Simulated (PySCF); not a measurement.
# Quadrupole couplings in SMILES [Cl][Zr+2]12345678([Cl])(<-[cH]9[cH]->1[cH]->2[cH-]->3[cH]->49)<-[cH]1[cH]->5[cH]->6[cH-]->7[cH]->81, C10H10Cl2Zr

Geometry (Å), atoms numbered from 1 in this order:
```xyz
23

Zr    0.693   -0.001    0.001
C    -1.318    0.187    1.448
C    -0.404    1.182    1.867
C     0.720    0.528    2.432
C     0.509   -0.862    2.341
C    -0.741   -1.079    1.712
H    -2.335    0.362    1.120
H    -0.587    2.251    1.884
H     1.553    1.014    2.927
H     1.148   -1.630    2.760
H    -1.234   -2.039    1.605
C    -1.172   -0.618   -1.529
C     0.010   -1.164   -2.076
C     0.848   -0.090   -2.464
C     0.178    1.118   -2.163
C    -1.065    0.795   -1.576
H    -2.060   -1.180   -1.262
H     0.199   -2.214   -2.267
H     1.796   -0.180   -2.983
H     0.517    2.113   -2.428
H    -1.856    1.502   -1.353
Cl    2.296    1.691    0.013
Cl    2.303   -1.686   -0.010
```

Calculated values (PySCF 2.14.0): field gradients with picture change, PBE0/pcSseg-1 (x2c-TZVPall-2c with s functions decontracted on Zr), spin–orbit X2C-1e with SNSO screening, IEF-PCM water, Gaussian nuclear model, GFN2-xTB geometry. The geometry comes from tight binding, so the shape of the complex may be an artefact.

Quadrupole moments (barn): 91Zr -0.176, 35Cl -0.08165. Density functionals give field gradients at transition metals only roughly, most of all for d10 centres.

(1) Give Vzz, the asymmetry η and eQq/h.

(2) Where would the pure NQR of 35Cl at Cl22/Cl23 lie?

(3) What do the heavy atoms' gradients become without picture change?

Results:

(1) 
```tsv
nucleus	atoms	Vzz (au)	η	eQq/h (MHz)
91Zr	Zr1	0.381	0.30	-15.74
35Cl	Cl22/Cl23	0.783	0.88	-15.02
```

(2) I = 3/2: ν = ½|eQq/h|(1 + η²/3)^½ = 8 MHz, an estimate for the free molecule; solids mostly lie some per cent lower.

(3) 
```csv
atoms,with picture change,without
Zr1,0.381,0.413
```

Vzz in au. Without picture change the untransformed operator acts on decoupled orbitals, whose amplitude near the nucleus is too large.

The PySCF run behind this (23 atoms in its input) took 22 min on 2 threads of Arm Neoverse V1, with a peak memory of 3.4 GiB. The host was shared, so the time is rough.
